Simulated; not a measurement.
A set of 12 reactions (redistribution), with CCSD(T)/CBS values in kJ/mol:

```csv
reaction,ΔE
`C[SiH2]B(F)Cl` + `[SiH3][Te]CCl` → `C[SiH2][Te][SiH3]` + `FB(Cl)CCl`,-133.0
`[OH][Mo]([F])([F])(=[S])[Cl]` + `CO[SiH](C)O` → `[OH][Mo]([OH])([F])([F])=[S]` + `CO[SiH](C)Cl`,17.7
`C[O][GaH][SH]` + `BC(C)C` → `C[O][GaH2]` + `CC(C)BS`,-4.3
`N[BH][Al]([Cl])[Cl]` + `C#C[O][AlH][CH3]` → `[CH3][AlH][O]BN` + `C#[C][Al]([Cl])[Cl]`,-272.4
`F[SiH2][TeH]` + `COC([SiH3])=S` → `COC(=S)[TeH]` + `F[SiH2][SiH3]`,78.1
`BC(C)=S` + `C[SiH2]OB[SiH3]` → `BOB[SiH3]` + `C[SiH2]C(C)=S`,18.8
`C=C[SiH2]N[SiH3]` + `[SH][SbH2]` → `C=C[SiH2]S` + `[SiH3][NH][SbH2]`,54.5
`O=C=N[Si](Cl)(Cl)Cl` + `N#CB(F)F` → `N#C[Si](Cl)(Cl)Cl` + `O=C=NB(F)F`,2.5
`[SiH3][SiH]1CO1` + `BOCCS` → `[SiH3]OCCS` + `B[SiH]1CO1`,80.4
`[F][AlH][SbH2]` + `CS[SiH3]` → `[SiH3][SbH2]` + `C[S][AlH][F]`,-26.1
`[F][Ga]([SiH3])[Cl]` + `O=C(S)[NH][GeH3]` → `O=C(S)N[SiH3]` + `[F][Ga]([Cl])[GeH3]`,-46.4
`N[BH][Al]([Cl])[Cl]` + `CN(C)[SiH3]` → `[SiH3][Al]([Cl])[Cl]` + `CN(C)BN`,-79.9
```

Isolated molecules relaxed with PBE0-D4/def2-TZVP; ΔE leaves out vibrations. CCSD(T)/CBS is the MP2 limit (def2-TZVPP, def2-QZVPP) plus CCSD(T) − MP2 in def2-TZVPP, frozen cores. This one scheme is used for every species. Functionals use def2-TZVPP. def2 core potentials past Kr. For Ga, Ge, Mo, Sb, Te outer-core shells are correlated without core-valence functions, which leaves a few kJ/mol of doubt a bond. Scalar relativity is left out up to krypton. Each species was taken in one conformer, which may not be the lowest. Close contacts that the SMILES don't draw, and that count in the energies: S···B 2.13 Å in `BC(C)=S`.

(1) Give the mean, mean absolute and largest difference (level minus CCSD(T)/CBS, kJ/mol) for: PBE-D4, r2SCAN-D4, ωB97X-V, B2PLYP, PBE, PBE0, MP2/def2-TZVPP, CCSD/def2-TZVPP, CCSD(T)/def2-TZVPP, HF/def2-QZVPP, SCS-MP2/def2-QZVPP, HF/CBS(def2), MP2/CBS(def2), CCSD/CBS(def2). (An estimate is asked.)

The largest T1 diagnostic in the set is 0.025, for `[OH][Mo]([OH])([F])([F])=[S]` (customary mark 0.02).

CCSD(T)/CBS is a level of theory with its own doubt, and the functionals carry their triple-zeta basis error, so these figures describe this set and don't rank the functionals.

## Answers

(1) The program gave:
```json
{"level": "PBE-D4", "mean": "2.9", "mean absolute": "10.9", "largest": "41.9"}
{"level": "r2SCAN-D4", "mean": "0.3", "mean absolute": "5.7", "largest": "20.9"}
{"level": "ωB97X-V", "mean": "1.1", "mean absolute": "3.5", "largest": "17.6"}
{"level": "B2PLYP", "mean": "0.7", "mean absolute": "1.7", "largest": "5.1"}
{"level": "PBE", "mean": "3.2", "mean absolute": "11.0", "largest": "40.8"}
{"level": "PBE0", "mean": "2.4", "mean absolute": "7.0", "largest": "29.4"}
{"level": "MP2/def2-TZVPP", "mean": "-0.1", "mean absolute": "4.0", "largest": "13.1"}
{"level": "CCSD/def2-TZVPP", "mean": "-0.6", "mean absolute": "1.5", "largest": "-4.0"}
{"level": "CCSD(T)/def2-TZVPP", "mean": "-0.3", "mean absolute": "1.3", "largest": "-3.3"}
{"level": "HF/def2-QZVPP", "mean": "-1.4", "mean absolute": "8.9", "largest": "-19.4"}
{"level": "SCS-MP2/def2-QZVPP", "mean": "0.0", "mean absolute": "3.5", "largest": "9.8"}
{"level": "HF/CBS(def2)", "mean": "-1.4", "mean absolute": "8.9", "largest": "-19.4"}
{"level": "MP2/CBS(def2)", "mean": "0.1", "mean absolute": "4.0", "largest": "13.4"}
{"level": "CCSD/CBS(def2)", "mean": "-0.4", "mean absolute": "2.0", "largest": "-4.1"}
```

Wall times of runs on species here (5 to 14 atoms): PBE-D4/def2-TZVPP single point (47 runs), 0.95 to 15 s each on 2 to 4 threads, plus one NVIDIA H100 GPU for one of the runs; r2SCAN-D4/def2-TZVPP single point (47 runs), 1.6 to 18 s each on 2 to 4 threads, plus one NVIDIA H100 GPU for one of the runs; CCSD(T)/def2-QZVPP single point (2 runs), 6.5 s each on one NVIDIA H100 GPU, with 2 threads; MP2/def2-QZVPP single point (45 runs), 5.5 to 57 s each on 2 to 4 threads, plus one NVIDIA H100 GPU for 2 of the runs; PBE0-D4/def2-TZVP relaxation (47 runs), 6.5 s to 4.5 min each on 2 to 4 threads, plus one NVIDIA H100 GPU for 2 of the runs; PBE0-D4/def2-TZVP vibrational analysis (41 runs), 34 s to 5.3 min each on 2 to 4 threads. They ran on various AMD EPYC, Arm Neoverse and Intel Xeon processors (where recorded). Some hosts and some GPUs were shared, and the program was a development build.
